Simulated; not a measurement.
**Relative stability**

The two ends of one reaction step of CH8OSSi, singlet (PBE0-D4/def2-TZVP).

A:

```json
{"atom": "Si1", "x (Å)": "-0.6298", "y (Å)": "-0.6337", "z (Å)": "0.0431"}
{"atom": "S2", "x (Å)": "2.8234", "y (Å)": "0.7736", "z (Å)": "1.1497"}
{"atom": "H3", "x (Å)": "0.5450", "y (Å)": "-1.4719", "z (Å)": "-0.3038"}
{"atom": "H4", "x (Å)": "-0.5752", "y (Å)": "-0.3014", "z (Å)": "1.4981"}
{"atom": "O5", "x (Å)": "-1.9326", "y (Å)": "-1.6011", "z (Å)": "-0.2692"}
{"atom": "H6", "x (Å)": "3.1133", "y (Å)": "-0.2690", "z (Å)": "0.3569"}
{"atom": "C7", "x (Å)": "-0.6504", "y (Å)": "0.9419", "z (Å)": "-0.9462"}
{"atom": "H8", "x (Å)": "2.0525", "y (Å)": "0.0199", "z (Å)": "1.9485"}
{"atom": "H9", "x (Å)": "-2.7995", "y (Å)": "-1.2700", "z (Å)": "-0.0332"}
{"atom": "H10", "x (Å)": "-1.5192", "y (Å)": "1.5574", "z (Å)": "-0.6977"}
{"atom": "H11", "x (Å)": "-0.6766", "y (Å)": "0.7306", "z (Å)": "-2.0178"}
{"atom": "H12", "x (Å)": "0.2491", "y (Å)": "1.5237", "z (Å)": "-0.7286"}
```

B:

```xyz
12
angstrom
Si -0.1642 -1.4043 1.3584
S 1.7961 -0.5714 1.5135
H -0.1743 -2.8322 1.7404
H -0.9490 -0.5747 2.3070
O -0.7725 -1.3749 -0.1637
H 0.5596 1.5153 -0.7017
C -0.2674 1.7530 -1.3713
H 2.3727 -1.5047 0.7367
H -0.7696 -0.5299 -0.6201
H -1.2118 1.7243 -0.8249
H -0.2905 1.0439 -2.2006
H -0.1290 2.7556 -1.7739
```

Computed with an electronic-structure code (basis: def2-TZVPP); correlated methods freeze the cores. B3LYP uses VWN-RPA correlation.

Problem. Which structure is lower at CCSD(T), and by how much? (Judge from chemistry; the value comes from the calculation.)

Solution. The calculation gives: B, by 69.4 kJ/mol (electronic energy, against the other). By their contacts, A is a complex of CH₆OSi ([CH3][SiH2][OH]) + H₂S and B is a complex of SiH₄SO ([OH][SiH2][SH]) + CH₄.

All methods give the same order:

```json
{"method": "SPW92", "E(B) − E(A) (kJ/mol)": "-71.9"}
{"method": "PBE-D4", "E(B) − E(A) (kJ/mol)": "-74.9"}
{"method": "BLYP-D4", "E(B) − E(A) (kJ/mol)": "-73.2"}
{"method": "r2SCAN-D4", "E(B) − E(A) (kJ/mol)": "-76.1"}
{"method": "B97M-V", "E(B) − E(A) (kJ/mol)": "-73.7"}
{"method": "PBE0-D4", "E(B) − E(A) (kJ/mol)": "-73.9"}
{"method": "B3LYP-D4", "E(B) − E(A) (kJ/mol)": "-72.6"}
{"method": "r2SCAN0-D4", "E(B) − E(A) (kJ/mol)": "-74.9"}
{"method": "BHLYP-D4", "E(B) − E(A) (kJ/mol)": "-72.4"}
{"method": "CAM-B3LYP-D4", "E(B) − E(A) (kJ/mol)": "-69.8"}
{"method": "wB97X-V", "E(B) − E(A) (kJ/mol)": "-70.2"}
{"method": "wB97M-V", "E(B) − E(A) (kJ/mol)": "-69.8"}
{"method": "B2PLYP", "E(B) − E(A) (kJ/mol)": "-72.9"}
{"method": "PBE-QIDH", "E(B) − E(A) (kJ/mol)": "-73.7"}
{"method": "RPA on PBE", "E(B) − E(A) (kJ/mol)": "-65.2"}
{"method": "HF", "E(B) − E(A) (kJ/mol)": "-70.4"}
{"method": "MP2", "E(B) − E(A) (kJ/mol)": "-73.4"}
{"method": "CCSD", "E(B) − E(A) (kJ/mol)": "-68.0"}
{"method": "CCSD(T)", "E(B) − E(A) (kJ/mol)": "-69.4"}
```

T1 diagnostic: at most 0.011.

Labels in which every atom is bracketed show which atoms are joined, not bond orders.

For scale, one of the runs: CCSD(T)/def2-TZVPP, 258 basis functions, launched by `dft run in.yaml --threads 4 --pin off --events-out ev --progress --plain --max-ram 9574MiB`. The run took 3.4 min on 4 CPU threads of an Intel Xeon (shared host), with 5.7 GiB of host memory at its peak.
